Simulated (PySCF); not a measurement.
C₄H₅NSi, SMILES N#CC1=CC[SiH2]1. Atoms are numbered in the order given.

```xyz
11

N     -0.1493    -3.0219     0.0000
C     -0.0139    -1.8710     0.0000
C      0.1122    -0.4468     0.0000
C      1.2475     0.2924     0.0000
C      0.8483     1.7614     0.0000
Si    -0.9460     1.1060     0.0000
H      2.2774    -0.0905     0.0000
H      1.1883     2.3105    -0.8931
H      1.1883     2.3105     0.8931
H     -1.7647     1.3613    -1.2169
H     -1.7647     1.3613     1.2169
```

Coordinates come from a ωB97X-D3(BJ)/def2-SVP optimisation. The structure was generated by enumeration, and PubChem lists no compound with its InChIKey, so it may never have been made.

Two levels are set side by side: PBE/pcSseg-1 (PySCF) and PBE0/pcSseg-1 (PySCF). GIAO shifts against NH3 (¹⁵N), TMS (²⁹Si), TMS (¹H), TMS (¹³C) at the same level; non-relativistic, no solvent, atoms listed together averaged. Differences are taken from unrounded values.

```csv
quantity,PBE0
δ(¹⁵N) of N1 (ppm),325.1
δ(¹³C) of C2 (ppm),121.3
δ(¹³C) of C3 (ppm),128.2
δ(¹³C) of C4 (ppm),180.0
δ(¹³C) of C5 (ppm),19.2
δ(²⁹Si) of Si6 (ppm),-22.2
δ(¹H) of H7 (ppm),7.83
"δ(¹H) of H8, H9 (ppm)",2.21
"δ(¹H) of H10, H11 (ppm)",5.49
```

### Question
What does PBE give, and how far is it from PBE0? (The exact figures need the calculation; the answer reports its results.)

### Answer

| quantity | PBE | PBE minus PBE0 |
|---|---|---|
| δ(¹⁵N) of N1 (ppm) | 324.2 | -1.0 |
| δ(¹³C) of C2 (ppm) | 119.9 | -1.4 |
| δ(¹³C) of C3 (ppm) | 125.9 | -2.4 |
| δ(¹³C) of C4 (ppm) | 177.1 | -2.9 |
| δ(¹³C) of C5 (ppm) | 20.5 | 1.3 |
| δ(²⁹Si) of Si6 (ppm) | -23.8 | -1.6 |
| δ(¹H) of H7 (ppm) | 7.80 | -0.04 |
| δ(¹H) of H8, H9 (ppm) | 2.27 | 0.06 |
| δ(¹H) of H10, H11 (ppm) | 5.63 | 0.14 |

Rough cost on one machine, each run with all the roots and properties that it gave: PBE0 against PBE within a factor of 2.
